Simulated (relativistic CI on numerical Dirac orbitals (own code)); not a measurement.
## Line list: Electric-dipole lines, At LXV

Calculated at this level of theory: Dirac-Coulomb-Breit CI, separate exchange-only KLI orbitals for each configuration, model QED (radiative potential, 1s self-energy scaled to tabulated hydrogen-like ionisation energies), unscaled Slater integrals (own radial code, finite nucleus).

Configurations in the expansion (outside the closed core [Ne]): 3s²3p⁶3d³, 3s²3p⁵3d⁴, 3s3p⁶3d⁴, 3s²3p⁶3d²4s, 3s²3p⁶3d²4p, 3s²3p⁶3d²4d, 3s²3p⁵3d³4s, 3s²3p⁶3d²4f, 3s²3p⁵3d³4p, 3s3p⁶3d³4s, 3s²3p⁶3d4s4p, 3p⁶3d⁴4p, 3s3p⁶3d³4p, 3s²3p⁶3d²5s, 3s²3p⁶3d²5p, 3s²3p⁶3d4p4d, 3s²3p⁶3d²5d, 3s²3p⁶3d²5f, 3s²3p⁶3d²5g, 3s3p⁶3d²4s4p, 3s²3p⁶3d²6s, 3p⁶3d⁵, 3p⁵3d⁶, 3p⁵3d⁵4s, 3s²3p⁶3d4s², 3s²3p⁶4s²4p, 3s²3p⁶4s²4d, 3p⁶3d⁴4s, 3p⁵3d⁴4s², 3s²3p⁶3d4s4d, 3s²3p⁶4s4p4d, 3s²3p⁶4s4d², 3s²3p⁵3d4s²4d, 3s²3p⁶3d4p², 3s²3p⁶4s4p², 3s²3p⁶4p³, 3s²3p⁶4p²4d, 3s²3p⁵3d4s4p², 3s²3p⁶3d4d², 3s²3p⁶4p4d², 3s²3p⁶4d³, 3s²3p⁵3d4s4d², 3s3p⁶3d²4s², 3s3p⁶3d4s²4p, 3s3p⁶3d4s²4d. Double excitations out of closed p, d and f shells are left out; levels of such configurations are missing from the list, as are those of other unlisted configurations, and high levels can miss mixing partners. These lack a partner that the ground configuration has and come out too high: 3s²3p⁵3d³4p.

| λ vac (nm) | Lower | Upper | A (s⁻¹) | gf | Branching (%) |
| --- | --- | --- | --- | --- | --- |
| 0.39206 | 3s²3p⁶3d³ ²D3/2 [1] | 3s²3p⁵3d³4s ²F°5/2 [323] | 4.76e+13 | 6.58e-01 | 99.1 |
| 0.39287 | 3s²3p⁶3d³ ⁴F5/2 [2] | 3s²3p⁵3d³4s ⁴G°7/2 [361] | 4.10e+13 | 7.59e-01 | 88.8 |
| 0.39305 | 3s²3p⁶3d³ ²H9/2 [4] | 3s²3p⁵3d³4s ²H°11/2 [374] | 4.68e+13 | 1.30e+00 | 99.8 |
| 0.39322 | 3s²3p⁶3d³ ²G7/2 [5] | 3s²3p⁵3d³4s ²G°9/2 [373] | 2.98e+13 | 6.91e-01 | 67.1 |
| 1.1535 | 3s²3p⁶3d³ ²G7/2 [5] | 3s²3p⁵3d⁴ ²D°5/2 [145] | 8.81e+12 | 1.05e+00 | 41.2 |
| 1.1539 | 3s²3p⁶3d³ ⁴F5/2 [2] | 3s²3p⁵3d⁴ ⁴P°3/2 [143] | 5.97e+12 | 4.76e-01 | 29.8 |
| 1.1611 | 3s²3p⁶3d³ ²H9/2 [4] | 3s²3p⁵3d⁴ ²F°7/2 [144] | 1.37e+13 | 2.22e+00 | 65.7 |
| 1.1658 | 3s²3p⁶3d³ ⁴F9/2 [9] | 3s²3p⁵3d⁴ ⁴D°7/2 [165] | 7.21e+12 | 1.18e+00 | 44.5 |
| 1.1676 | 3s²3p⁶3d³ ⁴F7/2 [8] | 3s²3p⁵3d⁴ ²F°5/2 [161] | 9.48e+12 | 1.16e+00 | 63.2 |
| 1.1680 | 3s²3p⁶3d³ ⁴F7/2 [8] | 3s²3p⁵3d⁴ ²G°9/2 [160] | 4.09e+12 | 8.37e-01 | 30.9 |
| 1.1704 | 3s²3p⁶3d³ ⁴F9/2 [9] | 3s²3p⁵3d⁴ ²H°11/2 [162] | 3.65e+12 | 9.00e-01 | 22.2 |
| 1.1706 | 3s²3p⁶3d³ ²H11/2 [12] | 3s²3p⁵3d⁴ ²G°9/2 [166] | 1.18e+13 | 2.42e+00 | 96.9 |
| 1.1743 | 3s²3p⁶3d³ ⁴F9/2 [9] | 3s²3p⁵3d⁴ ²G°9/2 [160] | 5.47e+12 | 1.13e+00 | 41.3 |
| 1.1784 | 3s²3p⁶3d³ ²F7/2 [14] | 3s²3p⁵3d⁴ ²F°7/2 [168] | 9.94e+12 | 1.66e+00 | 66.6 |
| 1.1787 | 3s²3p⁶3d³ ⁴P5/2 [13] | 3s²3p⁵3d⁴ ⁴D°7/2 [165] | 8.05e+12 | 1.34e+00 | 49.7 |
| 1.1788 | 3s²3p⁶3d³ ²D3/2 [16] | 3s²3p⁵3d⁴ ²D°3/2 [171] | 1.50e+13 | 1.25e+00 | 94.3 |
| 1.1811 | 3s²3p⁶3d³ ²D3/2 [1] | 3s²3p⁵3d⁴ ⁴D°1/2 [137] | 1.83e+13 | 7.67e-01 | 99.8 |
| 1.1826 | 3s²3p⁶3d³ ²H11/2 [12] | 3s²3p⁵3d⁴ ²H°11/2 [162] | 1.28e+13 | 3.22e+00 | 77.8 |
| 1.1828 | 3s²3p⁶3d³ ²G9/2 [18] | 3s²3p⁵3d⁴ ²G°9/2 [197] | 7.87e+12 | 1.65e+00 | 99.8 |
| 1.1830 | 3s²3p⁶3d³ ⁴F9/2 [9] | 3s²3p⁵3d⁴ ⁴D°7/2 [159] | 6.36e+12 | 1.07e+00 | 59.7 |
| 1.1833 | 3s²3p⁶3d³ ²G9/2 [18] | 3s²3p⁵3d⁴ ²F°7/2 [196] | 1.12e+13 | 1.88e+00 | 93.6 |
| 1.1873 | 3s²3p⁶3d³ ²D5/2 [20] | 3s²3p⁵3d⁴ ²F°7/2 [201] | 8.96e+12 | 1.52e+00 | 92.0 |
| 1.1890 | 3s²3p⁶3d³ ²D5/2 [7] | 3s²3p⁵3d⁴ ²D°5/2 [145] | 9.48e+12 | 1.21e+00 | 44.4 |
| 1.1906 | 3s²3p⁶3d³ ²G9/2 [18] | 3s²3p⁵3d⁴ ²H°11/2 [194] | 9.19e+12 | 2.34e+00 | 99.7 |
| 1.1919 | 3s²3p⁶3d³ ⁴F5/2 [2] | 3s²3p⁵3d⁴ ²G°7/2 [142] | 2.83e+12 | 4.82e-01 | 33.6 |
| 1.2060 | 3s²3p⁶3d³ ⁴F5/2 [2] | 3s²3p⁵3d⁴ ⁴D°3/2 [139] | 6.77e+12 | 5.90e-01 | 73.3 |
| 1.2061 | 3s²3p⁶3d³ ²G7/2 [5] | 3s²3p⁵3d⁴ ²G°7/2 [142] | 4.99e+12 | 8.70e-01 | 59.2 |
| 1.2091 | 3s²3p⁶3d³ ²H9/2 [4] | 3s²3p⁵3d⁴ ²H°9/2 [140] | 7.10e+12 | 1.56e+00 | 84.1 |
| 1.2953 | 3s²3p⁵3d⁴ ²K°15/2 [43] | 3s3p⁶3d⁴ ²I13/2 [212] | 8.97e+12 | 3.16e+00 | 57.7 |
| 1.2981 | 3s²3p⁵3d⁴ ⁴G°11/2 [26] | 3s3p⁶3d⁴ ⁴F9/2 [184] | 9.30e+12 | 2.35e+00 | 59.5 |
| 2.2529 | 3s²3p⁶3d³ ²H11/2 [12] | 3s²3p⁵3d⁴ ²G°9/2 [121] | 2.68e+12 | 2.04e+00 | 94.1 |
| 2.2531 | 3s²3p⁶3d³ ⁴F5/2 [2] | 3s²3p⁵3d⁴ ⁴F°5/2 [73] | 1.80e+12 | 8.23e-01 | 75.8 |
| 2.2551 | 3s²3p⁶3d³ ²D5/2 [7] | 3s²3p⁵3d⁴ ²P°3/2 [84] | 2.56e+12 | 7.81e-01 | 96.6 |
| 2.2624 | 3s²3p⁶3d³ ²G9/2 [18] | 3s²3p⁵3d⁴ ²F°7/2 [133] | 2.61e+12 | 1.60e+00 | 88.5 |
| 2.2630 | 3s²3p⁶3d³ ²D3/2 [1] | 3s²3p⁵3d⁴ ²D°3/2 [35] | 2.83e+12 | 8.68e-01 | 99.4 |
| 2.2650 | 3s²3p⁶3d³ ²H9/2 [4] | 3s²3p⁵3d⁴ ²F°7/2 [79] | 1.26e+12 | 7.78e-01 | 98.3 |
| 2.2790 | 3s²3p⁶3d³ ⁴F5/2 [2] | 3s²3p⁵3d⁴ ⁴D°3/2 [69] | 1.89e+12 | 5.88e-01 | 81.6 |
| 2.2809 | 3s²3p⁶3d³ ²G7/2 [5] | 3s²3p⁵3d⁴ ²F°5/2 [77] | 2.07e+12 | 9.71e-01 | 81.8 |
| 2.2810 | 3s²3p⁶3d³ ²H9/2 [4] | 3s²3p⁵3d⁴ ²H°9/2 [76] | 2.53e+12 | 1.97e+00 | 85.8 |
| 2.2864 | 3s²3p⁶3d³ ²D5/2 [7] | 3s²3p⁵3d⁴ ²D°5/2 [83] | 2.49e+12 | 1.17e+00 | 83.6 |
| 2.2904 | 3s²3p⁶3d³ ²G7/2 [5] | 3s²3p⁵3d⁴ ²G°7/2 [75] | 2.24e+12 | 1.41e+00 | 80.0 |
| 2.3019 | 3s²3p⁶3d³ ²D3/2 [1] | 3s²3p⁵3d⁴ ²F°5/2 [34] | 2.42e+12 | 1.15e+00 | 99.1 |
| 2.3192 | 3s²3p⁶3d³ ⁴F9/2 [9] | 3s²3p⁵3d⁴ ²H°9/2 [109] | 2.00e+12 | 1.61e+00 | 87.4 |
| 2.3377 | 3s²3p⁶3d³ ²H11/2 [12] | 3s²3p⁵3d⁴ ²H°11/2 [113] | 1.95e+12 | 1.92e+00 | 90.8 |
| 2.3867 | 3s²3p⁶3d³ ⁴F5/2 [2] | 3s²3p⁵3d⁴ ⁴G°7/2 [58] | 7.35e+11 | 5.02e-01 | 89.9 |

Terms are leading LS components. Brackets give the number of a level in order of energy, since labels repeat. The list gives strong lines, with weight on those to low levels, without lines whose two gauges differ by over a factor of 2.5, among the lowest 400 of 4747 levels, so that lines to higher ones, which can be the strongest, are missing. Levels whose partners in the same complex of configurations lie outside the list can be far off, and so can their lines. Rates are taken at the computed energies, electric ones in the length gauge.

At this charge energies of transitions that change n are usually good to better than 1 %, and those within a shell (Δn = 0) to a few per cent.

LS names give the leading component of a level, which can be under half, so a name can repeat, a term be missing and a line seem to break the LS rules.

The calculation behind this took 8.4 s (wall time) on one thread of Arm Neoverse N1. The host was shared with other jobs.
